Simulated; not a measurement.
Pa89+, configuration [He]. All-electron calculation, scalar-relativistic Kohn-Sham, PBEsol, spin-polarised, spherical densities, finite nucleus; Fermi nuclear charge, rms radius 5.6995 fm. Program: a radial shooting solver on a logarithmic mesh with Libxc functionals.

Normalised radial functions P(r) = r R(r), r in bohr:

```
   r/bohr * 1s (the largest magnitude, 7.45, reaches the edge; | marks zero)
0.0006368 |               *
0.0007966 |                  *
0.0009887 |                     *
 0.001237 |                        *
 0.001535 |                            *
 0.001921 |                                *
 0.002384 |                                    *
 0.002982 |                                        *
 0.003731 |                                             *
  0.00463 |                                                 *
 0.005793 |                                                    *
  0.00719 |                                                      *
 0.008995 |                                                      *
  0.01116 |                                                    *
  0.01397 |                                                *
  0.01733 |                                         *
  0.02169 |                                 *
  0.02691 |                        *
  0.03367 |               *
  0.04179 |        *
  0.05228 |   *
```

1s: eigenvalue -126141 eV, 0 radial nodes, <r> = 0.0138 bohr, 90 % of the charge inside 0.0255 bohr.

The calculation behind this took 0.03 s (wall time) on one thread (processor not recorded).
